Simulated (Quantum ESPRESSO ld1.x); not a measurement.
Species: the francium ion Fr4+. Configuration: [Hg] 6p2.5 7s0.5 (fractional occupations, a model configuration). Method: scalar-relativistic Kohn-Sham, LDA (Slater exchange, Perdew-Wang correlation), spin-polarised, spherical densities, point nucleus; open shells are filled with parallel spins first; computed with ld1.x of Quantum ESPRESSO 7.5.

Unscreened Slater integrals over Kohn-Sham orbitals (hartree). They are taken over the spin-up orbitals. Empty in this configuration: 6d, 7p.

F0(7p,7p): 0.22763
F2(7p,7p): 0.12488
F0(7p,7s): 0.24383
G1(7p,7s): 0.14424
F0(7p,6d): 0.26062
F2(7p,6d): 0.11451
G1(7p,6d): 0.055053
G3(7p,6d): 0.047178
F0(7p,6p): 0.27673
F2(7p,6p): 0.093747
G0(7p,6p): 0.017832
G2(7p,6p): 0.026216
F0(7s,7s): 0.26708
F0(7s,6d): 0.29243
G2(7s,6d): 0.099976
F0(7s,6p): 0.31464
G1(7s,6p): 0.038472
F0(6d,6d): 0.33701
F2(6d,6d): 0.18468
F4(6d,6d): 0.12643
F0(6d,6p): 0.37801
F2(6d,6p): 0.18892
G1(6d,6p): 0.20406
G3(6d,6p): 0.13094
F0(6p,6p): 0.45137
F2(6p,6p): 0.24951

Derived for the open shells (J is the average intra-shell exchange parameter used in DFT+U). 6p: J = F2/5 = 0.04990 hartree.

The calculation behind this took 1.1 s (wall time) on one thread (processor not recorded).
